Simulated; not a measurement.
Reactions of C2H5ClF2Si (`FC([SiH3])C(F)Cl`).

Program: an electronic-structure code. Geometries: PBE0-D4/def2-TZVP. ΔE: electronic, gas phase. CCSD(T)/CBS adds triple-zeta CCSD(T) − MP2 to the extrapolated MP2 energy (def2 sets, frozen cores). This one scheme is used for every species. Functionals use def2-TZVPP. Elements past krypton have def2 core potentials. For Ge, Sb outer-core shells are correlated without core-valence functions, which leaves a few kJ/mol of doubt a bond. Scalar relativity is left out up to krypton. Each species was taken in one conformer, which may not be the lowest.

| reaction | PBE0-D4 (kcal/mol) | CCSD(T)/CBS(def2) (kcal/mol) |
| --- | --- | --- |
| `F[C@@H]([SiH3])[C@@H](F)Cl` + `OB(S)S` → `[SiH3]OB(S)S` + `FCC(F)Cl` | -26.0 | -28.2 |
| `F[C@@H]([SiH3])[C@@H](F)Cl` + `CC(N)S` → `NC(S)C[SiH3]` + `FCC(F)Cl` | -6.1 | -5.9 |
| `F[C@@H]([SiH3])[C@@H](F)Cl` + H–F → `FC(F)[SiH3]` + `FCCl` | 8.0 | 10.3 |
| `F[C@@H]([SiH3])[C@@H](F)Cl` + `BO` → `BOC(F)Cl` + `FC[SiH3]` | 6.2 | 7.2 |
| `F[C@@H]([SiH3])[C@@H](F)Cl` + `[NH2][SbH][OH]` → `[OH][SbH][NH][SiH3]` + `FCC(F)Cl` | -20.4 | -21.8 |
| `F[C@@H]([SiH3])[C@@H](F)Cl` + H₂O → `OC(F)[SiH3]` + `FCCl` | 6.2 | 8.2 |
| `F[C@@H]([SiH3])[C@@H](F)Cl` + HCl → `FC(Cl)Cl` + `FC[SiH3]` | 9.7 | 10.9 |
| `F[C@@H]([SiH3])[C@@H](F)Cl` + `CCF` → `CC(F)[SiH3]` + `FCC(F)Cl` | -0.8 | -0.8 |
| `F[C@@H]([SiH3])[C@@H](F)Cl` + `[OH][GeH2][SH]` → `[SiH3][O][GeH2][SH]` + `FCC(F)Cl` | -28.8 | -30.9 |
| `F[C@@H]([SiH3])[C@@H](F)Cl` + `N=C([SiH3])S` → `N=C([SiH3])S[SiH3]` + `FCC(F)Cl` | -19.2 | -18.7 |

Largest T1 diagnostic: 0.014, for `[NH2][SbH][OH]`.

Wall-clock times of runs on species here (2 to 14 atoms): PBE0-D4/def2-TZVPP single point (24 runs), 0.15 to 7.5 s each; PBE0-D4/def2-TZVP vibrational analysis (18 runs), 0.8 s to 3.6 min each. They ran on 2 to 4 threads of various AMD EPYC and Arm Neoverse processors (where recorded). Some hosts were shared with other jobs. The program was a development build.
